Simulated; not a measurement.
Results of a calculation; reference values are marked as such.
The radium ion Ra2+, configuration [Rn].

Level of theory: scalar-relativistic Kohn-Sham, RPBE, spin-unpolarised, spherical densities, finite nucleus; Fermi nuclear charge, rms radius 5.7211 fm (a radial shooting solver on a logarithmic mesh with Libxc functionals).

Energy parts (hartree):
| part | energy |
|---|---|
| total | -24963.0340 |
| kinetic | 28828.5653 |
| electron-nucleus | -62716.9542 |
| Hartree | 9361.8505 |
| exchange-correlation | -436.4955 |

Orbitals (lengths in bohr, moments of r in powers of bohr; r(max) is where P^2 peaks):
orbital  occ.  eigenvalue (hartree)      <r>   <1/r>    r(max)
1s          2             -3826.915  0.01456   113.5  0.008784
2s          2             -703.7680  0.06121   26.72   0.05166
2p          6             -593.3504  0.05640   22.83   0.04364
3s          2             -174.9286   0.1579   9.882    0.1459
3p          6             -143.8903   0.1611   8.773    0.1476
3d         10             -115.0348   0.1463   8.180    0.1204
4s          2             -43.26225   0.3439   4.293    0.3260
4p          6             -33.10129   0.3687   3.815    0.3463
4d         10             -22.22543   0.3842   3.443    0.3502
4f         14             -10.47097   0.3877   3.087    0.3080
5s          2              -9.35417   0.7319   1.890    0.6890
5p          6              -6.32173   0.8255   1.633    0.7653
5d         10              -2.99774   0.9952   1.322    0.8808
6s          2              -1.73210    1.670  0.7801     1.519
6p          6              -1.05182    2.060  0.6208     1.829

The highest occupied level is 6p at -28.621 eV. The density falls to 0.001 e/bohr^3 at r = 3.92 bohr. For comparison, the ionisation energy in NIST's Atomic Spectra Database is 31 eV (theoretical). In exact Kohn-Sham theory the highest level is minus the ionisation energy, but local and semilocal functionals leave it too shallow, through self-interaction and a potential that decays too fast; potentials with the right tail come closer. The electron density at the nucleus is 4.852e+06 e/bohr^3 (large components only).

Beside tabulated values, note that scalar-relativistic runs lack spin-orbit coupling.

Timing: the calculation behind this needed 0.21 s (wall time) on one thread (processor not recorded).
